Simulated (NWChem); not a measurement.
```json
[
 {"": "A", "SMILES": "[F][Sn][F]", "formula": "SnF2, singlet", "geometry optimised at": "PBE0/def2-SVP"},
 {"": "B", "SMILES": "FB(I)I", "formula": "BI2F", "geometry optimised at": "PBE0/def2-SVP"},
 {"": "C", "SMILES": "Fc1ccccc1", "formula": "C6H5F", "geometry optimised at": "PBE0/def2-SVP"},
 {"": "D", "SMILES": "[CH3][Sc]([OH])[OH]", "formula": "CH5O2Sc", "geometry optimised at": "PBE0/def2-SVP"}
]
```

Question: Rank by vertical ionisation energy (ΔSCF), lowest first, as NWChem gives it at PBE/def2-SVP; def2 core potentials past Kr. Flexible species stand in one conformer each, which need not be the lowest.

Answer: D (8.36 eV), C (9.07 eV), B (9.34 eV), A (10.79 eV)
